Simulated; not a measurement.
`C=C(F)[SiH](O)F` + `CO[SiH](O)O` → `O[SiH](O)O[SiH](O)F` + `C=C(C)F`  (formal exchange of groups at the Si–C bond)

Program: an electronic-structure code. Geometries: PBE0-D4/def2-TZVP. ΔE: electronic, gas phase. CCSD(T)/CBS is the MP2 limit (def2-TZVPP, def2-QZVPP) plus CCSD(T) − MP2 in def2-TZVPP, frozen cores. Functionals use def2-TZVPP. One conformer a species, not always the lowest.

CCSD(T)/CBS gives -225.9 kJ/mol.

**Question.** Another level gave -219.0 kJ/mol. Which?
A. PBE-D4/def2-TZVPP
B. B2PLYP/def2-TZVPP
C. PBE0-D4/def2-TZVPP
D. MP2/def2-TZVPP

**Answer.** C. PBE0-D4 -219.0, B2PLYP -223.2, PBE-D4 -208.7, MP2/def2-TZVPP -230.9 kJ/mol.

Largest T1 diagnostic among the species: 0.012.

From PBE to PBE0 (25 % exact exchange), in def2-TZVPP and without D4, ΔE moves by −10.3 kJ/mol.

CCSD(T)/CBS has its own doubt, a few kJ/mol and more with outer-core shells, so smaller differences from it don't rank the levels.

Wall times of runs on species here: PBE0-D4/def2-TZVP vibrational analysis (3 runs), 53 s to 2.7 min each. They ran on 4 threads of Arm Neoverse V1 (where recorded). Some shared hosts; development build.
